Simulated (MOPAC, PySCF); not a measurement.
C10H9BO, SMILES `Bc1cc(O)ccc2cccc1-2`, neutral singlet in the gas phase. 

Cartesian coordinates (Å):
```xyz
21

B     -0.9032     2.6022    -0.0497
C     -0.1639     1.2299    -0.0221
C      1.2363     1.3340    -0.0203
C      2.2477     0.3584    -0.0020
O      3.5285     0.7749    -0.0064
C      2.1086    -1.0359     0.0223
C      0.9376    -1.7808     0.0338
C     -0.3906    -1.3636     0.0241
C     -1.4994    -2.2219     0.0377
C     -2.6631    -1.4379     0.0208
C     -2.3197    -0.0792    -0.0036
C     -0.9171     0.0350    -0.0027
H     -2.1034     2.6984    -0.0688
H     -0.2444     3.6170    -0.0541
H      1.6151     2.3633    -0.0359
H      3.5515     1.7384    -0.0234
H      3.0557    -1.5803     0.0337
H      1.0779    -2.8671     0.0533
H     -1.4493    -3.3105     0.0575
H     -3.6833    -1.8250     0.0260
H     -3.0214     0.7509    -0.0203
```
Charge 0, spin multiplicity 1.

All levels are single points at this geometry (PBE0-D3(BJ)/def2-SVP); Pople sets use spherical d functions. Orbital energies aren't observables, and empty levels follow the basis.

PM3 in MOPAC gives gap (eV) = 6.42.

**Question.** Estimate the gap (eV) from each of these levels: PBE-D3(BJ)/def2-TZVP in PySCF; ωB97X-D3(BJ)/def2-TZVP in PySCF; BP86/6-31G* in PySCF; M06-2X/6-31G* in PySCF; HF/3-21G in PySCF.

**Answer.** 
| level | gap (eV) |
|---|---|
| PBE-D3(BJ)/def2-TZVP in PySCF | 1.52 |
| ωB97X-D3(BJ)/def2-TZVP in PySCF | 6.77 |
| BP86/6-31G* in PySCF | 1.51 |
| M06-2X/6-31G* in PySCF | 4.69 |
| HF/3-21G in PySCF | 7.72 |
